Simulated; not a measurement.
`C=C[SiH2][SiH2]S` + NH₃ → `C=C[SiH2]N` + `[SiH3]S`  (cleavage of the Si–Si bond)

Computed with an electronic-structure code on PBE0-D4/def2-TZVP structures; ΔE is electronic, products minus reactants. CCSD(T)/CBS adds triple-zeta CCSD(T) − MP2 to the extrapolated MP2 energy (def2 sets, frozen cores). This one scheme is used for every species. Functionals use def2-TZVPP. B3LYP here is the variant with VWN-RPA as its local correlation; programs differ in this. Each species was taken in one conformer, which may not be the lowest.

CCSD(T)/CBS gives -41.1 kJ/mol.

(1) Another level gave -40.5 kJ/mol. Which?
A. MP2/def2-TZVPP
B. PBE0/def2-TZVPP
C. B3LYP-D4/def2-TZVPP
D. PBE/def2-TZVPP

Largest T1 diagnostic among the species: 0.012.

Results:

(1) C. B3LYP-D4 -40.5, MP2/def2-TZVPP -46.7, PBE -27.9, PBE0 -34.6 kJ/mol.

In def2-TZVPP, CCSD(T) changes the Hartree–Fock value by +28.1 kJ/mol (the triples alone add +4.8 kJ/mol) and MP2 changes it by +24.2 kJ/mol. From PBE to PBE0 (25 % exact exchange), in def2-TZVPP and without D4, ΔE moves by −6.7 kJ/mol.

CCSD(T)/CBS has its own doubt, a few kJ/mol and more with outer-core shells, so smaller differences from it don't rank the levels.

Wall-clock times of runs on species here (4 to 13 atoms): PBE0-D4/def2-TZVPP single point (4 runs), 0.46 to 6.5 s each; CCSD(T)/def2-TZVPP single point (4 runs), 1.6 s to 5 min each. They ran on 2 to 4 threads of AMD EPYC 7R13 or Arm Neoverse V1 (where recorded). Some hosts were shared with other jobs. The program was a development build.
